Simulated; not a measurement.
Results of a calculation; reference values are marked as such.
Task: Og, configuration [Rn] 5f14 6d9 7s2 7p6 6f1 (a chosen configuration; the ground configuration is not known). Code: a radial shooting solver on a logarithmic mesh with Libxc functionals. Model: Dirac Kohn-Sham, exchange-only LDA, spin-unpolarised, spherical densities, finite nucleus; open shells are shared between the two j in proportion to 2j + 1; Fermi nuclear charge, rms radius 6.14 fm (estimated from 0.836 A^(1/3) + 0.57 fm). Some entries of the table are withheld. Estimate them.

| orbital | occ. | eigenvalue (eV) | r(max) (bohr) |
|---|---|---|---|
| 1s1/2 | 2 | -221402.3 | 0.004513 |
| 2s1/2 | 2 | -46249.05 | 0.03108 |
| 2p1/2 | 2 | -45378.24 | 0.01923 |
| 2p3/2 | 4 | -30621.29 | 0.03247 |
| 3s1/2 | 2 | -12566.76 | 0.09053 |
| 3p1/2 | 2 | -12077.42 | 0.08146 |
| 3p3/2 | 4 | -8475.776 | 0.1069 |
| 3d3/2 | 4 | -7643.906 | 0.08035 |
| 3d5/2 | 6 | -7074.369 | 0.08635 |
| 4s1/2 | 2 | -3705.277 | 0.2011 |
| 4p1/2 | 2 | -3451.056 | (1) |
| 4p3/2 | 4 | -2406.212 | (2) |
| 4d3/2 | 4 | -1996.579 | 0.2266 |
| 4d5/2 | 6 | -1838.868 | 0.2379 |
| 4f5/2 | 6 | (3) | 0.1927 |
| 4f7/2 | 8 | (4) | 0.1975 |
| 5s1/2 | 2 | -1031.814 | 0.3978 |
| 5p1/2 | 2 | -912.4494 | 0.3987 |
| 5p3/2 | 4 | -600.0757 | 0.4832 |
| 5d3/2 | 4 | -422.7238 | 0.4949 |
| 5d5/2 | 6 | -380.4890 | 0.5174 |
| 6s1/2 | 2 | -228.8007 | 0.7704 |
| 6p1/2 | 2 | -181.6763 | 0.7978 |
| 5f5/2 | 6 | -167.4854 | 0.5418 |
| 5f7/2 | 8 | -157.6676 | 0.5533 |
| 6p3/2 | 4 | -106.5326 | 0.9814 |
| 6d3/2 | 3.6 | -48.5758 | 1.112 |
| 6d5/2 | 5.4 | -41.3415 | 1.173 |
| 7s1/2 | 2 | -34.8066 | (5) |
| 7p1/2 | 2 | -21.8383 | 1.773 |
| 7p3/2 | 4 | -11.1408 | 2.336 |
| 7d3/2 | 0 | -1.9653 | 3.774 |
| 7d5/2 | 0 | -1.6834 | 4.108 |
| 6f5/2 | 0.428571 | -0.1903 | 17.77 |
| 6f7/2 | 0.571429 | -0.1899 | 17.79 |

Result: 
(1) 4p1/2 r(max) (bohr): 0.1945
(2) 4p3/2 r(max) (bohr): 0.2406
(3) 4f5/2 eigenvalue (eV): -1303.408
(4) 4f7/2 eigenvalue (eV): -1256.192
(5) 7s1/2 r(max) (bohr): 1.608

Run time: the calculation behind this took 0.23 s of wall time on one thread (processor not recorded).
